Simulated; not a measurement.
Consider the ligand exchange at a B–C bond: `BC=C=O` + `[SiH3]N[SiH3]` → `BN([SiH3])[SiH3]` + `C=C=O`.

Gas-phase electronic energies from the program, PBE0-D4/def2-TZVP geometries. CCSD(T)/CBS adds triple-zeta CCSD(T) − MP2 to the extrapolated MP2 energy (def2 sets, frozen cores). This one scheme is used for every species. DFT in def2-TZVPP. HSE06 is defined as in plane-wave codes.

(1) Is it downhill or uphill in electronic energy at CCSD(T)/CBS, and by how much? (Best estimate.)

(2) What do these levels give: BLYP-D4, r2SCAN0-D4, ωB97M-V, PBE-QIDH, HSE06, HF/CBS(def2)? (An estimate is asked.)

Largest T1 diagnostic among the species: 0.017.

## Answers

(1) The program gave: Downhill: ΔE = -9.6 kcal/mol.

(2) Computed: BLYP-D4 -9.3, r2SCAN0-D4 -8.3, ωB97M-V -9.6, PBE-QIDH -8.5, HSE06 -7.8, HF/CBS(def2) -8.2 kcal/mol.

In def2-TZVPP, CCSD(T) changes the Hartree–Fock value by −1.7 kcal/mol (the triples alone add +0.1 kcal/mol) and MP2 changes it by −1.0 kcal/mol. Leaving LDA and LC-ωPBE aside and taking each functional with its dispersion term where it has one, the values, not all of them listed here, spread over 2.7 kcal/mol, from CAM-B3LYP-D4 to B97M-V. LDA lies −1.7 kcal/mol from PBE without D4. At CCSD(T), def2-SVP lies −2.4 kcal/mol from the extrapolated value and def2-TZVPP −0.3 kcal/mol.

Wall times of runs on species here (5 to 12 atoms): BLYP-D4/def2-TZVPP single point (4 runs), 0.7 to 3.5 s each; PBE0-D4/def2-TZVP vibrational analysis (4 runs), 21 s to 3.5 min each. They ran on 2 to 4 threads of Arm Neoverse N1 or Arm Neoverse V2 (where recorded). Some hosts were shared, so the times are rough. The program was a development build.
